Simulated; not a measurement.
The multiplicity was assumed; other spin states weren't computed.

**B36 (hexagon with a central hole) (charge 0, multiplicity 1)**

The numbers are results of CAM-B3LYP-D3(BJ)/def2-SVPD // PBE0-D3(BJ)/def2-SVP, not measurements.

```json
{
  "HOMO": "-6.76 eV",
  "dipole_moment": "2.12 D",
  "LUMO": "-3.04 eV",
  "HOMO–LUMO gap": "3.73 eV",
  "total_energy": "-892.9658 Ha"
}
```

Bonds (Å): B1–B2 1.591, B1–B5 1.591, B1–B6 1.643, B2–B3 1.687, B2–B6 1.703, B2–B7 1.750, B3–B4 1.591, B3–B7 1.750, B3–B8 1.703, B4–B8 1.643, B4–B9 1.591, B5–B6 1.703, B5–B10 1.687, B5–B11 1.750, B6–B7 1.674, B6–B11 1.673, B6–B12 1.727, B7–B8 1.673, B7–B12 1.710, B7–B13 1.710, B8–B9 1.703, B8–B13 1.727, B8–B14 1.674, B9–B14 1.751, B9–B15 1.687, B10–B11 1.750, B10–B16 1.591, B10–B17 1.703, B11–B12 1.710, B11–B17 1.673, B11–B18 1.710, B12–B13 1.662, B12–B18 1.662, B13–B14 1.710, B13–B19 1.662, B14–B15 1.751, B14–B19 1.710, B14–B20 1.674, B15–B20 1.703, B15–B21 1.591, B16–B17 1.643, B16–B22 1.591, B17–B18 1.727, B17–B22 1.703, B17–B23 1.674, B18–B23 1.710, B18–B24 1.662, B19–B20 1.727, B19–B25 1.662, B19–B26 1.710, B20–B21 1.643, B20–B26 1.673, B20–B27 1.703, B21–B27 1.591, B22–B23 1.751, B22–B28 1.687, B23–B24 1.710, B23–B28 1.751, B23–B29 1.674, B24–B25 1.662, B24–B29 1.727, B24–B30 1.710, B25–B26 1.710, B25–B30 1.710, B25–B31 1.727, B26–B27 1.750, B26–B31 1.673, B26–B32 1.750, B27–B32 1.687, B28–B29 1.703, B28–B33 1.591, B29–B30 1.673, B29–B33 1.643, B29–B34 1.703, B30–B31 1.674, B30–B34 1.750, B30–B35 1.750, B31–B32 1.703, B31–B35 1.703, B31–B36 1.643, B32–B36 1.591, B33–B34 1.591, B34–B35 1.687, B35–B36 1.591. Bond angles (°): B2–B1–B5 126.6, B2–B1–B6 63.5, B5–B1–B6 63.5, B1–B2–B3 171.7, B1–B2–B6 59.7, B1–B2–B7 117.7, B3–B2–B6 118.8, B3–B2–B7 61.2, B6–B2–B7 58.0, B2–B3–B4 171.6, B2–B3–B7 61.2, B2–B3–B8 118.7, B4–B3–B7 117.7, B4–B3–B8 59.7, B7–B3–B8 58.0, B3–B4–B8 63.5, B3–B4–B9 126.6, B8–B4–B9 63.5, B1–B5–B6 59.7, B1–B5–B10 171.7, B1–B5–B11 117.6, B6–B5–B10 118.8, B6–B5–B11 58.0, B10–B5–B11 61.2, B1–B6–B2 56.8, B1–B6–B5 56.8, B1–B6–B7 119.2, B1–B6–B11 119.2, B1–B6–B12 172.3, B2–B6–B5 113.2, B2–B6–B7 62.4, B2–B6–B11 171.0, B2–B6–B12 122.4, B5–B6–B7 171.0, B5–B6–B11 62.4, B5–B6–B12 122.4, B7–B6–B11 120.6, B7–B6–B12 60.3, B11–B6–B12 60.3, B2–B7–B3 57.6, B2–B7–B6 59.6, B2–B7–B8 116.8, B2–B7–B12 120.7, B2–B7–B13 167.9, B3–B7–B6 116.9, B3–B7–B8 59.6, B3–B7–B12 168.1, B3–B7–B13 120.6, B6–B7–B8 167.1, B6–B7–B12 61.4, B6–B7–B13 119.1, B8–B7–B12 119.1, B8–B7–B13 61.4, B12–B7–B13 58.2, B3–B8–B4 56.8, B3–B8–B7 62.5, B3–B8–B9 113.2, B3–B8–B13 122.4, B3–B8–B14 171.2, B4–B8–B7 119.2, B4–B8–B9 56.8, B4–B8–B13 172.4, B4–B8–B14 119.2, B7–B8–B9 171.2, B7–B8–B13 60.3, B7–B8–B14 120.6, B9–B8–B13 122.5, B9–B8–B14 62.5, B13–B8–B14 60.3, B4–B9–B8 59.7, B4–B9–B14 117.7, B4–B9–B15 171.6, B8–B9–B14 58.0, B8–B9–B15 118.7, B14–B9–B15 61.2, B5–B10–B11 61.2, B5–B10–B16 171.7, B5–B10–B17 118.8, B11–B10–B16 117.6, B11–B10–B17 58.0, B16–B10–B17 59.7, B5–B11–B6 59.6, B5–B11–B10 57.6, B5–B11–B12 120.7, B5–B11–B17 116.9, B5–B11–B18 168.2, B6–B11–B10 116.9, B6–B11–B12 61.4, B6–B11–B17 167.4, B6–B11–B18 119.2, B10–B11–B12 168.3, B10–B11–B17 59.6, B10–B11–B18 120.7, B12–B11–B17 119.2, B12–B11–B18 58.2, B17–B11–B18 61.4, B6–B12–B7 58.3, B6–B12–B11 58.3, B6–B12–B13 118.8, B6–B12–B18 118.8, B7–B12–B11 116.5, B7–B12–B13 60.9, B7–B12–B18 170.6, B11–B12–B13 170.4, B11–B12–B18 60.9, B13–B12–B18 120.0, B7–B13–B8 58.3, B7–B13–B12 60.9, B7–B13–B14 116.5, B7–B13–B19 170.8, B8–B13–B12 118.8, B8–B13–B14 58.3, B8–B13–B19 118.8, B12–B13–B14 170.9, B12–B13–B19 120.0, B14–B13–B19 60.9, B8–B14–B9 59.6, B8–B14–B13 61.4, B8–B14–B15 116.8, B8–B14–B19 119.1, B8–B14–B20 167.0, B9–B14–B13 120.6, B9–B14–B15 57.6, B9–B14–B19 168.0, B9–B14–B20 116.9, B13–B14–B15 167.9, B13–B14–B19 58.2, B13–B14–B20 119.1, B15–B14–B19 120.6, B15–B14–B20 59.6, B19–B14–B20 61.4, B9–B15–B14 61.2, B9–B15–B20 118.8, B9–B15–B21 171.6, B14–B15–B20 58.0, B14–B15–B21 117.7, B20–B15–B21 59.7, B10–B16–B17 63.5, B10–B16–B22 126.6, B17–B16–B22 63.5, B10–B17–B11 62.4, B10–B17–B16 56.8, B10–B17–B18 122.4, B10–B17–B22 113.2, B10–B17–B23 171.1, B11–B17–B16 119.2, B11–B17–B18 60.3, B11–B17–B22 171.0, B11–B17–B23 120.6, B16–B17–B18 172.3, B16–B17–B22 56.8, B16–B17–B23 119.2, B18–B17–B22 122.4, B18–B17–B23 60.3, B22–B17–B23 62.5, B11–B18–B12 60.9, B11–B18–B17 58.3, B11–B18–B23 116.5, B11–B18–B24 170.4, B12–B18–B17 118.8, B12–B18–B23 170.7, B12–B18–B24 120.0, B17–B18–B23 58.3, B17–B18–B24 118.8, B23–B18–B24 60.9, B13–B19–B14 60.9, B13–B19–B20 118.8, B13–B19–B25 120.0, B13–B19–B26 170.4, B14–B19–B20 58.3, B14–B19–B25 170.7, B14–B19–B26 116.5, B20–B19–B25 118.8, B20–B19–B26 58.3, B25–B19–B26 60.9, B14–B20–B15 62.5, B14–B20–B19 60.3, B14–B20–B21 119.2, B14–B20–B26 120.6, B14–B20–B27 171.1, B15–B20–B19 122.5, B15–B20–B21 56.8, B15–B20–B26 171.0, B15–B20–B27 113.2, B19–B20–B21 172.3, B19–B20–B26 60.3, B19–B20–B27 122.4, B21–B20–B26 119.2, B21–B20–B27 56.8, B26–B20–B27 62.4, B15–B21–B20 63.5, B15–B21–B27 126.6, B20–B21–B27 63.5, B16–B22–B17 59.7, B16–B22–B23 117.7, B16–B22–B28 171.6, B17–B22–B23 58.0, B17–B22–B28 118.8, B23–B22–B28 61.2, B17–B23–B18 61.4, B17–B23–B22 59.6, B17–B23–B24 119.1, B17–B23–B28 116.9, B17–B23–B29 167.0, B18–B23–B22 120.6, B18–B23–B24 58.2, B18–B23–B28 168.0, B18–B23–B29 119.1, B22–B23–B24 167.9, B22–B23–B28 57.6, B22–B23–B29 116.8, B24–B23–B28 120.6, B24–B23–B29 61.4, B28–B23–B29 59.6, B18–B24–B23 60.9, B18–B24–B25 120.0, B18–B24–B29 118.8, B18–B24–B30 170.8, B23–B24–B25 170.9, B23–B24–B29 58.3, B23–B24–B30 116.5, B25–B24–B29 118.8, B25–B24–B30 60.9, B29–B24–B30 58.3, B19–B25–B24 120.0, B19–B25–B26 60.9, B19–B25–B30 170.6, B19–B25–B31 118.8, B24–B25–B26 170.4, B24–B25–B30 60.9, B24–B25–B31 118.8, B26–B25–B30 116.5, B26–B25–B31 58.3, B30–B25–B31 58.3, B19–B26–B20 61.4, B19–B26–B25 58.2, B19–B26–B27 120.7, B19–B26–B31 119.2, B19–B26–B32 168.2, B20–B26–B25 119.2, B20–B26–B27 59.6, B20–B26–B31 167.4, B20–B26–B32 116.9, B25–B26–B27 168.2, B25–B26–B31 61.4, B25–B26–B32 120.7, B27–B26–B31 116.9, B27–B26–B32 57.6, B31–B26–B32 59.6, B20–B27–B21 59.7, B20–B27–B26 58.0, B20–B27–B32 118.8, B21–B27–B26 117.6, B21–B27–B32 171.7, B26–B27–B32 61.2, B22–B28–B23 61.2, B22–B28–B29 118.7, B22–B28–B33 171.6, B23–B28–B29 58.0, B23–B28–B33 117.7, B29–B28–B33 59.7, B23–B29–B24 60.3, B23–B29–B28 62.5, B23–B29–B30 120.6, B23–B29–B33 119.2, B23–B29–B34 171.2, B24–B29–B28 122.4, B24–B29–B30 60.3, B24–B29–B33 172.4, B24–B29–B34 122.4, B28–B29–B30 171.2, B28–B29–B33 56.8, B28–B29–B34 113.2, B30–B29–B33 119.2, B30–B29–B34 62.4, B33–B29–B34 56.8, B24–B30–B25 58.2, B24–B30–B29 61.4, B24–B30–B31 119.1, B24–B30–B34 120.6, B24–B30–B35 167.9, B25–B30–B29 119.1, B25–B30–B31 61.4, B25–B30–B34 168.1, B25–B30–B35 120.7, B29–B30–B31 167.1, B29–B30–B34 59.6, B29–B30–B35 116.8, B31–B30–B34 116.9, B31–B30–B35 59.6, B34–B30–B35 57.6, B25–B31–B26 60.3, B25–B31–B30 60.3, B25–B31–B32 122.4, B25–B31–B35 122.4, B25–B31–B36 172.3, B26–B31–B30 120.6, B26–B31–B32 62.4, B26–B31–B35 171.0, B26–B31–B36 119.2, B30–B31–B32 171.0, B30–B31–B35 62.4, B30–B31–B36 119.2, B32–B31–B35 113.2, B32–B31–B36 56.8, B35–B31–B36 56.8, B26–B32–B27 61.2, B26–B32–B31 58.0, B26–B32–B36 117.6, B27–B32–B31 118.8, B27–B32–B36 171.7, B31–B32–B36 59.7, B28–B33–B29 63.5, B28–B33–B34 126.6, B29–B33–B34 63.5, B29–B34–B30 58.0, B29–B34–B33 59.7, B29–B34–B35 118.7, B30–B34–B33 117.7, B30–B34–B35 61.2, B33–B34–B35 171.6, B30–B35–B31 58.0, B30–B35–B34 61.2, B30–B35–B36 117.7, B31–B35–B34 118.8, B31–B35–B36 59.7, B34–B35–B36 171.7, B31–B36–B32 63.5, B31–B36–B35 63.5, B32–B36–B35 126.6.
